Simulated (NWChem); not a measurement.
System: bifluoride (HF2 anion); SMILES of its parts F.[F-]

The following NWChem deck was run.

```
start job
memory heap 200 mb stack 900 mb global 1100 mb
charge -1
geometry units angstroms noautosym nocenter noautoz
  F      0.000000     0.000000    -1.150289
  H      0.000000     0.000000     0.000000
  F      0.000000     0.000000     1.150289
end
basis spherical
  * library 6-31g*
end
dft
  xc hfexch
  iterations 150
  mulliken
end
task dft energy
esp
  recalculate
  probe 0.07
  range 0.3
  factor 1.0
  spacing 0.02
end
task esp
```

Excerpt of the output:

```
             Northwest Computational Chemistry Package (NWChem) 7.3.0
             --------------------------------------------------------

                             Geometry "geometry" -> ""
                             -------------------------

 Output coordinates in angstroms (scale by  1.889725989 to convert to a.u.)

  No.       Tag          Charge          X              Y              Z
 ---- ---------------- ---------- -------------- -------------- --------------
    1 F                    9.0000     0.00000000     0.00000000    -1.15028900
    2 H                    1.0000     0.00000000     0.00000000     0.00000000
    3 F                    9.0000     0.00000000     0.00000000     1.15028900

 Effective nuclear repulsion energy (a.u.)      26.9122534133

  xc_inp: hfexch multiplicative factor not found.

                                 NWChem DFT Module
                                 -----------------

 Summary of "ao basis" -> "ao basis" (spherical)
 ------------------------------------------------------------------------------
       Tag                 Description            Shells   Functions and Types
 ---------------- ------------------------------  ------  ---------------------
 F                           6-31g*                  6       14   3s2p1d
 H                           6-31g*                  2        2   2s

            General Information
            -------------------
          SCF calculation type: DFT
          Wavefunction type:  closed shell.
          No. of atoms     :     3
          No. of electrons :    20
           Alpha electrons :    10
            Beta electrons :    10
          Charge           :    -1
          Spin multiplicity:     1
          Use of symmetry is: off; symmetry adaption is: off
          Maximum number of iterations: 150
          AO basis - number of functions:    30
                     number of shells:    14
          Convergence on energy requested:  1.00D-06
          Convergence on density requested:  1.00D-05
          Convergence on gradient requested:  5.00D-04

              XC Information
              --------------
                     Hartree-Fock (Exact) Exchange  1.000

      Superposition of Atomic Density Guess
      -------------------------------------

 Sum of atomic energies:        -199.24289658

 Renormalizing density from      19.00 to     20

      Non-variational initial energy
      ------------------------------

 Total energy =    -204.930969
 1-e energy   =    -350.046374
 2-e energy   =     118.203152
 HOMO         =      -0.059985
 LUMO         =       0.675408

     ---------------------------------------------
      Total Density - Mulliken Population Analysis
     ---------------------------------------------

    Atom       Charge   Shell Charges
 -----------   ------   -------------------------------------------------------
    1 F    9     9.77   2.00  0.86  3.09  1.10  2.72  0.00
    2 H    1     0.45   0.28  0.18
    3 F    9     9.77   2.00  0.86  3.09  1.10  2.72  0.00

   convergence    iter        energy       DeltaE   RMS-Dens  Diis-err
 ---------------- ----- ----------------- --------- --------- ---------
 d= 0,ls=0.0,diis     1   -199.3937834084 -2.26D+02  1.39D-02  6.52D-01
 d= 0,ls=0.0,diis     2   -199.4324676770 -3.87D-02  4.71D-03  1.48D-01
 d= 0,ls=0.0,diis     3   -199.4429229477 -1.05D-02  3.51D-04  4.92D-04
 d= 0,ls=0.0,diis     4   -199.4429695724 -4.66D-05  1.04D-04  1.43D-05
 d= 0,ls=0.0,diis     5   -199.4429716235 -2.05D-06  1.14D-05  2.25D-07
 d= 0,ls=0.0,diis     6   -199.4429716610 -3.74D-08  2.36D-06  4.98D-09

         Total DFT energy =     -199.442971660979
      One electron energy =     -341.018189070338
           Coulomb energy =      135.553078808403
    Exchange-Corr. energy =      -20.890114812300
 Nuclear repulsion energy =       26.912253413257

 Numeric. integr. density =        0.000000000000

                       DFT Final Molecular Orbital Analysis
                       ------------------------------------

[...]

                     NWChem Electrostatic Potential Fit Module
                     -----------------------------------------

 Atom parameters

 Number of atoms is                                    3
 Number of basis functions is                         30

 Grid parameters

 Maximum number of grid points is                  19794
 Number of grid points is                          19793
 Grid range                                     0.300000 nm
 Grid spacing                                   0.020000 nm
 Probe radius                                   0.070000 nm
 Atom radius factor                             1.000000

 Atomic radii

    1    0.100000
    9    0.128000
 FASTESP  F
  using M.O. file = ./job.movecs

    Atom              Coordinates                           Charge

                                                  ESP

    1 F     0.000000    0.000000   -0.115029   -0.746812
    2 H     0.000000    0.000000    0.000000    0.495080
    3 F     0.000000    0.000000    0.115029   -0.748267
                                            ------------
                                               -1.000000

 Dipole moment                                  0.001574

 Quadrupole moment Qxx                          7.064404
                   Qyy                          7.064404
                   Qzz                        -14.128808

 RMS deviation kJ/mol                           0.041583

 RRMS %                                         1.126257
```

Level: Hartree-Fock/6-31G* (spherical d). Sets without diffuse functions describe the anion's extra electron poorly. The geometry was optimised at B3LYP/def2-SVPD.
